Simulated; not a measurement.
Fr4+, 83 electrons, occupied as [Xe] 4f14 5d9 6s2 6p3 6d1 (not the ground configuration).

Method: scalar-relativistic Kohn-Sham, r2SCAN, spin-unpolarised, spherical densities, finite nucleus; meta-GGA in the generalised Kohn-Sham scheme; Fermi nuclear charge, rms radius 5.6951 fm; computed with a radial shooting solver on a logarithmic mesh with Libxc functionals.

Energy parts (hartree):
total: -24244.8715
kinetic: 27891.9766
electron-nucleus: -60728.2796
Hartree: 9017.7819
exchange-correlation: -426.3504

Orbitals (lengths in bohr, moments of r in powers of bohr):
orbital  occ.  eigenvalue (hartree)      <r>
1s          2             -3729.348  0.01480
2s          2             -685.0717  0.06221
2p          6             -579.5105  0.05719
3s          2             -170.9212   0.1603
3p          6             -141.0519   0.1634
3d         10             -112.7821   0.1484
4s          2             -43.08121   0.3500
4p          6             -33.26452   0.3746
4d         10             -22.55917   0.3911
4f         14             -10.95894   0.3968
5s          2             -10.12843   0.7493
5p          6              -7.21119   0.8424
5d          9              -3.93424    1.011
6s          2              -2.61298    1.652
6p          3              -1.87816    1.953
5f          0              -1.13441    1.706
6d          1              -1.08950    2.606
7s          0              -0.99437    3.367

The highest occupied level is 6d at -29.647 eV. The configuration is held as typed, so some empty levels lie below it. The density falls to 0.001 e/bohr^3 at r = 3.87 bohr. The electron density at the nucleus is 4.457e+06 e/bohr^3 (large components only). Summed over all electrons, <r^2> = 49.04 bohr^2, which gives a Langevin (diamagnetic) susceptibility term of -38.8 x 10^-6 cm^3/mol.

Timing: the run behind this took 0.28 s of wall time on one thread (processor not recorded).
